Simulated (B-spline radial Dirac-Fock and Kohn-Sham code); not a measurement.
Model: multi-electron Dirac-Fock with separately optimised hole states, Breit and Lamb-shift corrections added in first order. Program: an atomic code on a B-spline grid. Free neutral atoms.

**Question.** Order these X-ray lines by photon energy, lowest first.
A. Re Lγ3
B. Pu Lα1
C. Md Lβ4
D. Tl Lγ6
E. Nb Kβ1
F. Np Lγ4

**Answer.** A (12083.3 eV), B (14277.0 eV), D (14683.8 eV), E (18619.7 eV), C (21388.3 eV), F (22216.4 eV).

Values without a named source are computed, but for edge energies of neutral atoms, which are taken from tables.
